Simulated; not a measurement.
# A barrier at the coupled-cluster level

Start structure (CH$_{6}$FNOSi, closed shell), relaxed at PBE0-D4/def2-TZVP:

| atom | x (Å) | y (Å) | z (Å) |
| --- | --- | --- | --- |
| H1 | 1.8816 | 0.7047 | -0.0910 |
| N2 | 1.2237 | -0.0636 | -0.1738 |
| C3 | -0.0761 | 0.1678 | 0.0465 |
| Si4 | -1.3383 | -1.2700 | -0.1032 |
| O5 | -0.5096 | 1.2838 | 0.3475 |
| H6 | 0.6658 | 2.3053 | 0.4174 |
| F7 | 1.5490 | 2.6952 | 0.3872 |
| H8 | 1.5521 | -0.9801 | -0.4176 |
| H9 | -1.9976 | -1.4208 | 1.2136 |
| H10 | -0.6346 | -2.5265 | -0.4767 |
| H11 | -2.3158 | -0.8959 | -1.1499 |

The step: CH₅NOSi ([NH2][C]([O])[SiH3]) + HF → CH₅NOSi ([NH][C]([OH])[SiH3]) + HF; bonds formed: H1–F7, O5–H6; bonds broken: H1–N2, H6–F7. Program: an electronic-structure code. Basis: def2-TZVPP and def2-QZVPP. Cores are frozen in the correlated methods. Extrapolation: Hartree–Fock as exp(−7.88 √X), correlation as X^−2.97. Energies below are by CCSD(T) at an estimated basis limit (MP2 extrapolated from triple and quadruple zeta, plus CCSD(T) − MP2 in triple zeta).

Question: What are the electronic barrier and the energy of the step, from the start structure to the end structure? (Judge from chemistry; the value comes from the calculation.)

Answer: Computed: Barrier 58.2 kJ/mol; step energy 36.8 kJ/mol (uphill); reverse barrier, their difference, 21.4 kJ/mol. Barrier and step energy count from the start structure, the reverse barrier from the end structure.

The saddle point: One imaginary mode of 828i cm⁻¹.
```tsv
pair	start (Å)	saddle (Å)	end (Å)
H1–F7	2.07	1.22	0.99
O5–H6	1.56	1.06	0.99
H1–N2	1.01	1.20	1.54
H6–F7	0.97	1.40	1.80
```

Zero-point energy (harmonic, PBE0-D4): ZPE is 195.0 kJ/mol at the start and 185.7 kJ/mol at the saddle, so the barrier goes from 58.2 to 48.9 kJ/mol.

T1 diagnostic: at most 0.016.

Labels in which every atom is bracketed show which atoms are joined, not bond orders.

For scale, one of the runs: CCSD(T)/def2-TZVPP, 250 basis functions, launched by `dft run in.yaml --threads 8 --pin off --events-out ev --progress --plain --max-ram 19148MiB`. Hardware: 8 CPU threads of an Intel Xeon Platinum 8259CL, shared host. Wall time 54 s; peak host memory 5.6 GiB.
